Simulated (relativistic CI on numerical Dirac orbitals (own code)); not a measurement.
**Sensitivity of the levels of Rg68+ to α and to the nuclear radius**

Calculated at this level of theory: Dirac-Coulomb-Breit CI, KLI orbitals optimised for each configuration, derivatives by finite differences, unscaled Slater integrals, QED left out (own radial code, finite nucleus).

CI space (outside the closed core [Ar] 3d10): 4s²4p⁶4d⁷, 4s²4p⁶4d⁶4f, 4s²4p⁵4d⁸, 4s²4p⁴4d⁹, 4s4p⁶4d⁸, 4s²4p⁶4d⁶5s, 4p⁶4d⁹, 4s4p⁵4d⁹. Levels of other configurations are missing.

With x = (α/α₀)² − 1 an excitation energy changes as ω = ω₀ + qx; K = 2q/ω₀ is the relative enhancement. Terms are leading LS components, so labels can repeat. The field-shift factor is F = δν/δ⟨r²⟩ for the transition from the lowest level.

Lowest level 4s²4p⁶4d⁷ ⁴F9/2.

| Level | ω₀ (cm⁻¹) | q (cm⁻¹) | K | F (GHz/fm²) |
| --- | --- | --- | --- | --- |
| 4s²4p⁶4d⁷ ²P3/2 | 68565 | 6539 | 0.191 | -5.55 |
| 4s²4p⁶4d⁷ ²D5/2 | 115861 | 10440 | 0.18 | 4.18 |
| 4s²4p⁶4d⁷ ⁴F7/2 | 1162084 | 1.245e+06 | 2.14 | 336 |
| 4s²4p⁶4d⁷ ⁴F9/2 | 1200025 | 1.24e+06 | 2.07 | 337 |
| 4s²4p⁶4d⁷ ⁴P3/2 | 1216425 | 1.249e+06 | 2.05 | 337 |
| 4s²4p⁶4d⁷ ⁴P5/2 | 1232500 | 1.251e+06 | 2.03 | 337 |
| 4s²4p⁶4d⁷ ²P1/2 | 1235193 | 1.249e+06 | 2.02 | 328 |
| 4s²4p⁶4d⁷ ²H11/2 | 1251943 | 1.237e+06 | 1.98 | 343 |
| 4s²4p⁶4d⁷ ²F7/2 | 1292288 | 1.246e+06 | 1.93 | 339 |
| 4s²4p⁶4d⁷ ²F5/2 | 1306663 | 1.244e+06 | 1.9 | 340 |
| 4s²4p⁶4d⁷ ²D3/2 | 1413434 | 1.251e+06 | 1.77 | 346 |
| 4s²4p⁶4d⁷ ⁴F5/2 | 2363080 | 2.49e+06 | 2.11 | 670 |
| 4s²4p⁶4d⁷ ⁴P3/2 | 2387932 | 2.494e+06 | 2.09 | 666 |

At this charge energies of transitions that change n are usually good to better than 1 %, and those within a shell (Δn = 0) to a few per cent.
